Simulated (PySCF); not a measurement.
# Simulated characterisation data

PySCF 2.14 calculation with NMR shieldings at PBE0/pcSseg-1/GIAO and GFN2-xTB structure; in vacuum, one averaged value for each set of equivalent atoms, one conformer, relativity neglected.

Referencing at the same level of theory: TMS for 1H (σ = 31.72 ppm), 13C (σ = 186.93 ppm). Splittings of carbon signals by F and P are missing where no couplings were computed. Where no couplings were computed, multiplicities follow the n + 1 count of equivalent neighbours, and m marks all less simple cases (inequivalent or close neighbours, rings, F or P nearby). Shifts are as computed. Against solution values, carbons near 30 ppm lie about +3 ppm off and those near 130 ppm about +5 ppm. Of 1211 compounds with measured shifts, 218 miss one by over three times the rms of a fit or turn the order of signals round; such compounds aren't used in these exercises.

Compound 1 (C5H8FN). 1H NMR (400 MHz, computed): δ 8.07 (m, 1H), 5.93 (m, 1H), 3.42 (s, 3H), 1.81 (s, 3H). 13C{1H} NMR (computed): δ 169.5, 168.9, 119.7, 40.3, 20.7. Structure: `C(=N/C)(C)\C=C\F`.

Compound 2 (C8H12). 1H NMR (400 MHz, computed): δ 6.88 (m, 1H), 6.72 (m, 1H), 6.30 (t, 1H), 3.06 (m, 2H), 2.76 (sept, 1H), 1.18 (d, 6H). 13C{1H} NMR (computed): δ 161.7, 142.9, 137.9, 133.1, 44.8, 34.8, 25.1. Structure: SMILES CC(C)C1=CCC=C1.

Run times: of two timed runs behind this (PBE0/pcSseg-1 NMR shielding; inputs of 15 to 20 atoms), the shorter took 14 s of wall time and the longer 57 s, on one thread of Arm Neoverse V2 (where recorded). Some hosts were shared with other jobs.
